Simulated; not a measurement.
The gradient vanishes at this geometry of Ga2O (point group D∞h).

```xyz
3

Ga     1.5811     0.9121     0.0000
O     -0.0006     0.0011     0.0000
Ga    -1.5805    -0.9132     0.0000
```
Charge 0, spin multiplicity 1.

A frequency calculation with PBE-D3(BJ)/def2-TZVP, restricted follows. What does it show?

Minimum. Vibrational wavenumbers (cm⁻¹): 62, 62, 279, 798. The finite-difference Hessian keeps the D3 coordination weights fixed. The multiplicity was held at 1; other spin states were not compared.
